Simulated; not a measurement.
Reactions of ClGeH4N, SMILES `[NH2][GeH2][Cl]`.

Gas-phase electronic energies from the program, PBE0-D4/def2-TZVP geometries. CBS: MP2 limit from def2 TZ/QZ plus the TZ coupled-cluster correction, frozen cores. This one scheme is used for every species. For Ge outer-core shells are correlated without core-valence functions, which leaves a few kJ/mol of doubt a bond. Scalar relativity is left out up to krypton. Each species was taken in one conformer, which may not be the lowest.

Problem. Order these by ΔE at CCSD(T)/CBS, lowest first. (An estimate is asked.)
A. `[NH2][GeH2][Cl]` + `N[Si](F)(F)Cl` → `F[Si](F)(Cl)[NH][GeH2][Cl]` + NH₃
B. `[NH2][GeH2][Cl]` + `CN[SiH](N)F` → `[NH2][GeH2][NH][SiH](N)F` + `CCl`
C. `[NH2][GeH2][Cl]` + `B[SiH2][SiH](C)N` → `[BH2][GeH2][Cl]` + `C[SiH](N)[SiH2]N`
D. `[NH2][GeH2][Cl]` + `SS[SiH2]Cl` → `Cl[SiH2][S][GeH2][Cl]` + `NS`
E. `[NH2][GeH2][Cl]` + `CSCF` → `[NH2][GeH2][S]CF` + `CCl`

Solution. C (-26.1 kJ/mol), A (-8.6 kJ/mol), D (+24.7 kJ/mol), B (+41.0 kJ/mol), E (+54.2 kJ/mol).

Largest T1 diagnostic: 0.014, for `B[SiH2][SiH](C)N`.

Wall-clock times of runs on species here: PBE0-D4/def2-TZVP vibrational analysis (8 runs), 7.5 s to 2.3 min each. They ran on 2 to 4 threads of various AMD EPYC, Arm Neoverse and Intel Xeon processors (where recorded). Some shared hosts; development build.
